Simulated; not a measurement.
Isoelectronic series with 1 electrons, all held in the configuration 1s1, which need not be the ground one along the series. All-electron calculation, scalar-relativistic Kohn-Sham, LDA (Slater exchange, Perdew-Wang correlation), spin-unpolarised, spherical densities, point nucleus. Program: a radial shooting solver on a logarithmic mesh with Libxc functionals. Total energies (hartree) and orbital eigenvalues (eV):

ion     E (hartree)         1s
K18+     -179.58804  -4762.092
Co26+    -365.50892  -9767.005
Br34+    -619.39613  -16619.94
Tc42+    -944.15707  -25399.48
Sb50+   -1343.75714  -36212.88
Pr58+    -1823.4934  -49203.50
Ho66+    -2390.4104  -64562.01
Re74+    -3053.9463  -82543.87
Bi82+    -3826.9764  -103497.5
Pa90+    -4727.5877  -127912.4
Es98+    -5782.3224  -156506.3
Bh106+   -7032.7124  -190402.0
Mc114+   -8550.4524  -231536.1

Run times: 13 timed runs behind this took 0.02 to 0.04 s of wall time each (median 0.03 s), on one thread (processor not recorded).
